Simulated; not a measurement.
Species: Os+. Configuration: [Xe] 4f14 5d6 6s1 (the NIST ground configuration). Method: Dirac Kohn-Sham, PBEsol, spin-unpolarised, spherical densities, point nucleus; open shells fill j = l - 1/2 first; computed with a radial shooting solver on a logarithmic mesh with Libxc functionals.

Normalised radial functions P(r) = r R(r) (large component), r in bohr:

| r | 6s1/2 | 6p1/2 |
|---|---|---|
| 0.001688 | 0.0347 | 0.0036 |
| 0.001981 | 0.0386 | 0.0044 |
| 0.002306 | 0.0425 | 0.0052 |
| 0.002706 | 0.0468 | 0.0063 |
| 0.00315 | 0.0509 | 0.0075 |
| 0.003697 | 0.0552 | 0.0091 |
| 0.004304 | 0.0590 | 0.0110 |
| 0.00505 | 0.0626 | 0.0134 |
| 0.005927 | 0.0653 | 0.0164 |
| 0.0069 | 0.0667 | 0.0198 |
| 0.008097 | 0.0665 | 0.0240 |
| 0.009426 | 0.0642 | 0.0288 |
| 0.01106 | 0.0590 | 0.0347 |
| 0.01288 | 0.0509 | 0.0412 |
| 0.01511 | 0.0385 | 0.0486 |
| 0.01759 | 0.0228 | 0.0562 |
| 0.02065 | 0.0023 | 0.0642 |
| 0.02403 | -0.0203 | 0.0712 |
| 0.0282 | -0.0458 | 0.0769 |
| 0.03283 | -0.0696 | 0.0794 |
| 0.03853 | -0.0904 | 0.0773 |
| 0.04522 | -0.1026 | 0.0685 |
| 0.05264 | -0.1018 | 0.0527 |
| 0.06177 | -0.0841 | 0.0275 |
| 0.07191 | -0.0500 | -0.0039 |
| 0.08439 | 0.0018 | -0.0415 |
| 0.09825 | 0.0588 | -0.0762 |
| 0.1153 | 0.1136 | -0.1035 |
| 0.1342 | 0.1451 | -0.1121 |
| 0.1575 | 0.1409 | -0.0955 |
| 0.1834 | 0.0939 | -0.0529 |
| 0.2152 | 0.0052 | 0.0141 |
| 0.2525 | -0.1005 | 0.0880 |
| 0.294 | -0.1827 | 0.1434 |
| 0.345 | -0.2133 | 0.1635 |
| 0.4016 | -0.1686 | 0.1332 |
| 0.4713 | -0.0488 | 0.0512 |
| 0.5487 | 0.1030 | -0.0567 |
| 0.6439 | 0.2508 | -0.1707 |
| 0.7496 | 0.3309 | -0.2477 |
| 0.8796 | 0.3165 | -0.2692 |
| 1.024 | 0.2032 | -0.2218 |
| 1.202 | 0.0029 | -0.1061 |
| 1.399 | -0.2222 | 0.0475 |
| 1.642 | -0.4445 | 0.2263 |
| 1.927 | -0.6083 | 0.3925 |
| 2.243 | -0.6858 | 0.5150 |
| 2.632 | -0.6797 | 0.5895 |
| 3.064 | -0.6026 | 0.6009 |
| 3.596 | -0.4737 | 0.5536 |
| 4.186 | -0.3376 | 0.4669 |
| 4.912 | -0.2094 | 0.3540 |
| 5.719 | -0.1169 | 0.2453 |
| 6.711 | -0.0541 | 0.1470 |
| 7.813 | -0.0219 | 0.0789 |
| 9.168 | -0.0069 | 0.0350 |
| 10.67 | -0.0018 | 0.0136 |
| 12.53 | -0.0004 | 0.0041 |

6s1/2: eigenvalue -13.110 eV, 5 radial nodes at r = 0.0210, 0.0840, 0.217, 0.496, 1.20 bohr, <r> = 2.77 bohr, 90 % of the charge inside 4.05 bohr. 6p1/2 (empty): eigenvalue -7.721 eV, 4 radial nodes at r = 0.0707, 0.209, 0.508, 1.34 bohr, <r> = 3.48 bohr, 90 % of the charge inside 5.17 bohr.

Cost: the calculation behind this took 0.2 s of wall time on one thread of Arm Neoverse V2. The host was shared with other jobs, which can slow a run.
